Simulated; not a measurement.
Species: Rf VIII. Configuration: [Rn] 5f10 7s1 (not the ground configuration). All-electron calculation, Dirac Kohn-Sham, BLYP, spin-unpolarised, spherical densities, point nucleus; open shells fill j = l - 1/2 first. Program: a radial shooting solver on a logarithmic mesh with Libxc functionals.

Radial electron density D(r) = 4 pi r^2 rho(r):

r (bohr)  D(r) (e/bohr)
0.001612          78.30
0.001876          90.23
0.002184          103.0
0.002543          116.4
0.00296           130.0
0.003446          143.1
0.004012          155.0
0.004671          165.0
0.005394          171.8
0.00628           175.6
0.007311          175.5
0.008511          171.6
0.009908          165.0
0.01153           157.5
0.01343           151.7
0.01563           150.3
0.0182            155.5
0.02119           167.3
0.02466           183.5
0.02848           198.1
0.03316           206.9
0.0386            204.8
0.04494           192.5
0.05232           177.3
0.06091           169.9
0.0709            177.0
0.08254           194.4
0.09609           207.0
0.1119            200.2
0.1292            175.5
0.1504            147.4
0.1751            137.6
0.2038            148.0
0.2373            157.7
0.2763            145.1
0.3216            111.7
0.3744            78.32
0.4359            61.59
0.5074            58.68
0.5907            56.76
0.6822            49.69
0.7942            38.98
0.9246            29.06
1.076             21.08
1.253             14.36
1.459             8.757
1.698             4.744
1.977             2.387
2.302             1.168
2.679            0.5338
3.094            0.2139
3.602           0.06035
4.194           0.01129
4.882          0.001298

D(r) has 4 maxima, at r = 0.00675, 0.0348, 0.0992, 0.239 bohr, and minima at 0.0150, 0.0614, 0.172 bohr, inside which lie 2.16, 10.72, 30.25 electrons.

Cost: the calculation behind this took 0.54 s on one thread of Intel Xeon Platinum 8259CL. The host was shared with other jobs.
